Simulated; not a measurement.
Si2RuC4Cl6O4⁻, that is trans-Ru(SiCl3)2(CO)4 with one electron more. The state is a doublet with charge -1. Geometry r2SCAN-D4/def2-SVP, that of the neutral singlet; atoms count from 1.

Cartesian coordinates in Å:
```
Ru 0.000 0.001 0.000
Si 2.347 -0.130 -0.713
Cl 3.720 0.020 0.843
Cl 2.813 -1.894 -1.714
Cl 2.826 1.407 -2.036
Si -2.347 0.128 0.712
Cl -2.825 1.897 1.700
Cl -3.717 -0.041 -0.844
Cl -2.821 -1.401 2.047
C 0.196 1.931 0.170
O 0.310 3.061 0.270
C -0.196 -1.929 -0.169
O -0.311 -3.059 -0.268
C 0.502 -0.217 1.869
O 0.796 -0.344 2.963
C -0.501 0.220 -1.868
O -0.794 0.349 -2.962
```

In the def2 sets Ru takes a core potential; there is no spin–orbit coupling. Single mean-field runs in def2-TZVP are fitted with def2-universal-jkfit. The highest occupied level of the charge -1 doublet lies above zero (up to 0.43 eV). By energy differences its removal costs 1.06 eV (vertical, to the charge 0 singlet, at PBE0-D4/def2-TZVP); self-interaction error and the lack of diffuse functions both raise the level.

Problem. Estimate the Mulliken populations from the PBE0/def2-TZVP orbitals of the program.

Solution. 
| atom | charge (e) | spin (α − β) | d electrons |
| --- | --- | --- | --- |
| Ru1 | 0.02 | -0.08 | 6.71 |
| Si2 | 0.55 | 0.01 | – |
| Cl3 | -0.26 | 0.00 | – |
| Cl4 | -0.26 | 0.00 | – |
| Cl5 | -0.26 | 0.00 | – |
| Si6 | 0.55 | 0.01 | – |
| Cl7 | -0.26 | 0.00 | – |
| Cl8 | -0.26 | 0.00 | – |
| Cl9 | -0.26 | 0.00 | – |
| C10 | -0.01 | 0.20 | – |
| O11 | -0.13 | 0.06 | – |
| C12 | -0.01 | 0.20 | – |
| O13 | -0.13 | 0.06 | – |
| C14 | -0.01 | 0.20 | – |
| O15 | -0.13 | 0.06 | – |
| C16 | -0.01 | 0.20 | – |
| O17 | -0.13 | 0.06 | – |
Mulliken values and Mayer orders depend strongly on the basis.

Problem. Where does the spin sit?

Solution. Summed by element: Ru -0.08, Si 0.01, Cl 0.01, C 0.80, O 0.26, of 1 unpaired in all. Largest on single atoms: C12 0.20, C10 0.20, C16 0.20.

Problem. And the Mayer bond orders between bonded heavy atoms (over 0.3)?

Solution. Ru1–Si2 0.85 (2.46 Å); Ru1–Si6 0.85 (2.46 Å); Ru1–C10 0.90 (1.95 Å); Ru1–C12 0.90 (1.95 Å); Ru1–C14 0.90 (1.95 Å); Ru1–C16 0.90 (1.95 Å); Si2–Cl3 1.06 (2.08 Å); Si2–Cl4 1.06 (2.08 Å); Si2–Cl5 1.07 (2.08 Å); Si6–Cl7 1.06 (2.08 Å); Si6–Cl8 1.06 (2.08 Å); Si6–Cl9 1.07 (2.08 Å); C10–O11 2.18 (1.14 Å); C12–O13 2.18 (1.14 Å); C14–O15 2.18 (1.14 Å); C16–O17 2.18 (1.14 Å).
